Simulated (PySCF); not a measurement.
Level of theory: delta-SCF UKS SCAN, pcX-2 on the ionised atom, pcseg-1 elsewhere, spin-free X2C (PySCF). Geometries: PBE0-D3(BJ)/def2-SVP; isolated species, one conformer each. Values against the vacuum level.

**Question.** Order these sites by rising C 1s binding energy.
A. C6 in `[CH3:1][C@@H:2]1[O:3][C@@H:4]([F:5])[C:6]12[CH2:7][O:8][CH2:9]2`
B. C4 in `[CH2:1]=[C:2]([F:3])[C:4](=[O:5])[OH:6]`
C. C2 in `[CH:1]#[C:2][CH2:3][CH2:4][C:5]([CH3:6])=[Se:7]`
D. C4 in `[OH:1][CH2:2][CH:3]1[CH:4]=[CH:5][CH:6]=[CH:7]1`
E. C6 in `[SiH3:1][n:2]1[cH:3][cH:4][n:5][cH:6]1`

**Answer.** D (289.97 eV), C (290.83 eV), A (291.20 eV), E (291.69 eV), B (295.35 eV).

From the lowest up, the atoms are bonded to: C (double bond), C and H (289.97); C (triple bond) and C (290.83); 4 C (291.20); 2 N (aromatic in the SMILES) and H (291.69); O (double bond), O and C (295.35).

1 of these hole states is spin-contaminated (⟨S²⟩ 0.87, against 0.75; counted from 0.85) and less certain.

Time and hardware: 5 timed runs behind this (inputs of 9 to 18 atoms) took 31 s to 7.9 min of wall time each (median 50 s), on one thread of Arm Neoverse V1 or Intel Xeon at 2.5 GHz (where recorded). Some hosts were shared with other jobs, which can slow a run.
